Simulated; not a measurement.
Someone proposes this structure and relaxes it. [germylsilane]+ (intended: bonds 3 Ge–H, 1 Ge–Si, 3 H–Si), torsions set: H3-Si1-Ge2-H6 = 90 deg.

```xyz
8

Si    -1.2111     0.1235     0.0221
Ge     1.1056    -0.1080    -0.0197
H     -1.7815    -0.7096     1.0814
H     -1.5822     1.5165     0.2671
H     -1.7757    -0.2950    -1.2617
H      1.6264    -1.2047    -0.9076
H      1.8728     1.0958    -0.4844
H      1.7456    -0.4187     1.3028
```
Charge +1, spin multiplicity 2.

Where does a relaxation with r2SCAN/def2-TZVP, unrestricted take it?

After 13 energy evaluations the energy has fallen by 137.9 kJ/mol and the intended bonds are there. The end point (C3v): minimum. The set torsions now read 60°.

Final geometry:
```xyz
8

Si    -1.3561     0.1355     0.0228
Ge     1.3657    -0.1365    -0.0230
H     -1.6624    -1.0452     0.8504
H     -1.4149     1.4645     0.6577
H     -1.5914     0.0472    -1.4297
H      1.4070    -1.5083    -0.6789
H      1.6629     1.0858    -0.8780
H      1.5890    -0.0433     1.4787
```

At the end point <S²> = 0.76. Bonds are judged by distance (1.2 times the sum of covalent radii, 1.32 for bridging hydrogen, 1.5 where pieces are held stiffly; atoms across a flat four-ring of two O, N, S or halogen bridges, and doubly bridged s-block atoms, are not joined).
